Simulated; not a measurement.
Consider the ligand exchange at a Ga–O bond: `[CH3][Ga]([CH3])[O][Ga]([CH3])[CH3]` + `CN(C)N` → `CN(C)[NH][Ga]([CH3])[CH3]` + `[CH3][Ga]([CH3])[OH]`.

Computed with an electronic-structure code on PBE0-D4/def2-TZVP structures; ΔE is electronic, products minus reactants. CCSD(T)/CBS is the MP2 limit (def2-TZVPP, def2-QZVPP) plus CCSD(T) − MP2 in def2-TZVPP, frozen cores. This one scheme is used for every species. DFT in def2-TZVPP. For Ga outer-core shells are correlated without core-valence functions, which leaves a few kJ/mol of doubt a bond. Scalar relativity is left out up to krypton. One conformer a species, not always the lowest.

`[CH3][Ga]([CH3])[O][Ga]([CH3])[CH3]`:

Z-matrix (Å, degrees):
```
C
Ga 1 1.963
H 1 1.093 2 110.7
H 1 1.090 2 110.5 3 120.6
H 1 1.093 2 110.7 3 -118.7
C 2 1.971 1 127.7 3 60.3
O 2 1.787 1 114.9 3 -120.5
H 6 1.093 2 110.1 1 -115.6
H 6 1.093 2 110.3 1 126.2
H 6 1.091 2 112.2 1 5.1
Ga 7 1.786 2 135.9 1 167.1
C 11 1.963 7 114.9 2 167.4
C 11 1.971 7 117.4 2 -13.4
H 12 1.093 11 110.7 7 119.7
H 12 1.090 11 110.5 7 -0.9
H 12 1.093 11 110.7 7 -121.6
H 13 1.091 11 112.2 7 -175.4
H 13 1.093 11 110.2 7 -54.4
H 13 1.093 11 110.1 7 63.8
```

`CN(C)N`:

Cartesian coordinates in Å:
```
C 1.062 0.485 -0.715
N -0.074 -0.341 -0.383
C -0.074 -0.723 1.010
N -1.256 0.331 -0.761
H 1.983 -0.062 -0.503
H 1.084 1.429 -0.140
H 1.027 0.729 -1.776
H -0.156 0.150 1.685
H -0.915 -1.391 1.210
H 0.849 -1.255 1.251
H -1.997 -0.354 -0.840
H -1.533 1.003 -0.039
```

`CN(C)[NH][Ga]([CH3])[CH3]`:

Cartesian coordinates in Å:
```
C -1.850 1.603 -0.246
N -0.658 0.959 -0.747
C 0.028 1.786 -1.713
N 0.197 0.598 0.300
Ga 0.634 -1.143 0.680
C 1.856 -1.378 2.203
C -0.172 -2.507 -0.473
H -2.364 0.928 0.439
H -1.625 2.541 0.295
H -2.520 1.840 -1.076
H 0.892 1.245 -2.103
H 0.384 2.736 -1.273
H -0.643 2.023 -2.542
H 0.539 1.400 0.828
H 2.121 -0.423 2.658
H 2.777 -1.873 1.884
H 1.400 -2.009 2.970
H -0.835 -3.159 0.102
H 0.592 -3.142 -0.928
H -0.751 -2.024 -1.260
```

`[CH3][Ga]([CH3])[OH]`:

Z-matrix (Å, degrees):
```
C
Ga 1 1.957
H 1 1.093 2 110.7
H 1 1.090 2 110.3 3 -120.4
H 1 1.093 2 110.9 3 119.0
C 2 1.967 1 129.2 3 -60.2
O 2 1.800 1 112.8 3 119.6
H 6 1.091 2 112.0 1 -175.4
H 6 1.093 2 110.1 1 64.0
H 6 1.093 2 110.5 1 -54.2
H 7 0.959 2 114.3 1 -180.0
```

(1) Is it downhill or uphill in electronic energy at CCSD(T)/CBS, and by how much? (Best estimate.)

(2) What do these levels give: PBE0-D4, ωB97X-V, PBE0, MP2/def2-TZVPP, HF/CBS(def2), MP2/CBS(def2)? (Estimate.)

Largest T1 diagnostic among the species: 0.013.

Results:

(1) The calculation gave: Uphill: ΔE = +0.22 eV.

(2) The program gave: PBE0-D4 0.22, ωB97X-V 0.25, PBE0 0.22, MP2/def2-TZVPP 0.25, HF/CBS(def2) 0.36, MP2/CBS(def2) 0.21 eV.

In def2-TZVPP, CCSD(T) changes the Hartree–Fock value by −0.10 eV (the triples alone add −0.01 eV) and MP2 changes it by −0.11 eV.

Wall-clock times of runs on species here (11 to 20 atoms): PBE0-D4/def2-TZVPP single point (4 runs), 2.1 to 7 s each on 2 to 5 threads, plus one NVIDIA H100 GPU for 2 of the runs; wB97X-V/def2-TZVPP single point (4 runs), 4.3 to 7 s each on 2 to 5 threads, plus one NVIDIA H100 GPU for 2 of the runs; MP2/def2-QZVPP single point (3 runs), 15 to 24 s each on 2 to 5 threads, plus one NVIDIA H100 GPU for 2 of the runs; CCSD(T)/def2-QZVPP single point, 47 s on one NVIDIA H100 GPU, with 2 threads; PBE0-D4/def2-TZVP relaxation (4 runs), 18 s to 4.9 min each on 2 to 5 threads, plus one NVIDIA H100 GPU for 3 of the runs; PBE0-D4/def2-TZVP vibrational analysis, 2.1 min on 4 threads. The processor was AMD EPYC 7R13 (where recorded). Some hosts and some GPUs were shared, and the program was a development build.
